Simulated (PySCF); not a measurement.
Effect of structural changes

Method used: PySCF 2.14.0, TDDFT PBE0/def2-SVPD circular dichroism and optical rotation, one conformer, gas phase. Geometry: GFN2-xTB.

Each molecule in one low-energy conformer. The parent is [SiH3][C@@H]1CC[Si@H]1[SiH2]Cl.

The molecule is flexible and this is one conformer; a measurement averages over conformers.

Problem. How does the specific rotation at 589.3 nm (origin-invariant length gauge) change along this series?
- [SiH3][C@@H]1CC[Si@H]1[SiH2]Cl (base)
- [SiH3][C@@H]1CC[Si@@H]1[SiH2]Cl (diastereomer)

Solution. 
| molecule | [α]589 (deg dm⁻¹ (g/mL)⁻¹) | S1 (eV) | R(S1), velocity form (10⁻⁴⁰ esu² cm²) |
| --- | --- | --- | --- |
| [SiH3][C@@H]1CC[Si@H]1[SiH2]Cl | -137.5 | 5.66 | -22.4 |
| [SiH3][C@@H]1CC[Si@@H]1[SiH2]Cl | -134.8 | 5.65 | -8.9 |

The specific rotation at 589.3 nm (origin-invariant length gauge) is lowest for [SiH3][C@@H]1CC[Si@H]1[SiH2]Cl and highest for [SiH3][C@@H]1CC[Si@@H]1[SiH2]Cl.

Of two timed runs behind this (inputs of 18 atoms), the shorter took 2.1 min of wall time and the longer 2.6 min, on one thread of Arm Neoverse V1 or Arm Neoverse V2. The hosts were shared with other jobs, which can slow a run.
